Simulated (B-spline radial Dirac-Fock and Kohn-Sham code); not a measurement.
Scattering functions of Fe²⁺

System: the Fe²⁺ ion, 1s2 2s2 2p6 3s2 3p6 3d6, inside a Watson sphere of charge -2 and radius 1.6 Å (a model of the Madelung potential; inside it an electron's potential energy is raised by 18.0 eV).

The run's input, task.json:

```json
{"items": [{
  "Z": 26,
  "q": 2,
  "cfg": [[1, 0, 2], [2, 0, 2], [2, 1, 6], [3, 0, 2], [3, 1, 6], [3, 2, 6]],
  "A": 56,
  "rrms": 3.7377,
  "watson": [-2, 1.6],
  "do": ["scatter"],
  "s": [0.0, 0.04, 0.05, 0.06, 0.07, 0.09, 0.12, 0.16, 0.2, 0.25, 0.32, 0.42, 0.53, 0.68, 0.87, 1.11, 1.42, 1.82, 2.33, 2.97, 3.8, 4.86, 6.22],
  "pz": [0, 0.1, 0.2, 0.3, 0.4, 0.5, 0.6, 0.8, 1.0, 1.2, 1.4, 1.6, 1.8, 2.0, 2.5, 3.0, 4.0, 5.0, 7.0, 10.0, 15.0, 20.0, 30.0, 40.0, 60.0, 100.0],
  "hv_scatter": [1000, 2000, 8047.8, 17479.3, 20000, 50000, 500000, 1000000]
}]}
```

Launch: `python xray_run.py task.json out`

These are calculated numbers from a radial B-spline solver; the model is Dirac-Fock densities. f₀ is the Fourier transform of the spherical electron density, S the Waller-Hartree incoherent function, and s = sin θ/λ. The electron scattering factor follows from the Mott-Bethe formula f_e = 0.023934 Å⁻¹·(Z − f₀)/s².

```
s (Å⁻¹)      f₀       S  f_e (Å)
      0  24.000   0.000        –
   0.04  23.813   0.213   32.722
   0.05  23.709   0.330   21.937
   0.06  23.583   0.470   16.070
   0.07  23.436   0.631   12.523
   0.09  23.084   1.011    8.616
   0.12  22.424   1.694    5.943
   0.16  21.350   2.738    4.347
    0.2  20.127   3.842    3.514
   0.25  18.496   5.208    2.873
   0.32  16.226   6.995    2.284
   0.42  13.347   9.238    1.717
   0.53  10.902  11.309    1.286
   0.68   8.712  13.529    0.895
   0.87   7.189  15.508    0.595
   1.11   6.107  17.185    0.386
   1.42   4.999  18.735    0.249
   1.82   3.690  20.186    0.161
   2.33   2.473  21.358    0.104
   2.97   1.681  22.170    0.066
    3.8   1.271  22.762    0.041
   4.86   1.023  23.242    0.025
   6.22   0.774  23.615    0.016
```

f₀ starts at the number of electrons, 24, and has fallen to half at s ≈ 0.48 Å⁻¹. The sum of ⟨r²⟩ over the electrons is 16.04 bohr². For an ion f_e diverges as s goes to zero, because of the net charge.
